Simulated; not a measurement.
Input file:

```yaml
crystal:
  periodic: [false, false, false]
  atoms:
    - { symbol: Ge, position_ang: [0.0, 0.0, 0.0] }
    - { symbol: O, position_ang: [1.1168, 0.0, 1.6228] }
    - { symbol: H, position_ang: [0.2072, -0.2814, 1.96] }
    - { symbol: H, position_ang: [1.7092, 0.0, 0.376] }
    - { symbol: F, position_ang: [-0.7913, 1.3709, -0.5594] }
    - { symbol: H, position_ang: [-0.73, -1.2648, -0.5162] }
basis:
  gaussian: { orbitals: def2-SVP }
hamiltonian:
  xc: b3lyp
relax:
  f_tol: 0.15
  max_steps: 25
  restrain:
    - { distance: [1, 3], at: 1.01, k: 30.0 }
    - { distance: [0, 1], at: 2.97, k: 30.0 }
    - { distance: [0, 3], at: 2.75, k: 30.0 }
```

Launched with:

```bash
$ dft run input.yaml --threads 1 --pin off --max-ram 2048MiB --backend cpu --events-out ev --progress --plain --runs-dir out
```

Hardware: 1 thread of Intel(R) Xeon(R) 6975P-C (Granite Rapids), on a shared host.

**Question.** Roughly how long does this run take, and how much memory?

**Answer.** 15 s, with a peak of 0.18 GiB, for 10 ionic steps.
